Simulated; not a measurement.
Results of a calculation; reference values are marked as such.
Initial-state core-level shifts of the nobelium ion No2+ when its valence configuration changes from [Rn] 5f14. Level of theory: non-relativistic Kohn-Sham, BLYP, spin-unpolarised, spherical densities, point nucleus; relativity is left out, which matters for an element this heavy (a radial shooting solver on a logarithmic mesh with Libxc functionals). Shifts are changes of the shell-averaged eigenvalues in eV (positive: less bound); the change of the density at the nucleus, which sets a Mossbauer isomer shift, is in e/bohr^3, on a base of 7.686e+05.

valence	2s	4s	5s	5p	density at nucleus
5f13.5 7s0.5	-5.082	-5.154	-4.982	-4.947	+15.92
5f12 6d2	-14.855	-15.202	-14.321	-14.155	+27.24
5f13.5 7p0.5	-5.574	-5.648	-5.476	-5.441	+7.73
5f12 7p2	-23.038	-23.291	-22.391	-22.228	+33.17
5f13 6d1	-7.336	-7.512	-7.130	-7.053	+13.23
5f10 6d2 7p2	-39.037	-39.580	-37.282	-36.902	+63.57
5f9.5 6d2 7p2.5	-45.377	-45.942	-43.193	-42.752	+73.42
5f13 7p1	-11.281	-11.421	-11.043	-10.969	+15.83
5f11 6d2 7p1	-26.697	-27.162	-25.648	-25.382	+44.78

Time and hardware: 10 timed runs behind this took 0.1 to 0.11 s of wall time each (median 0.1 s), on one thread (processor not recorded).
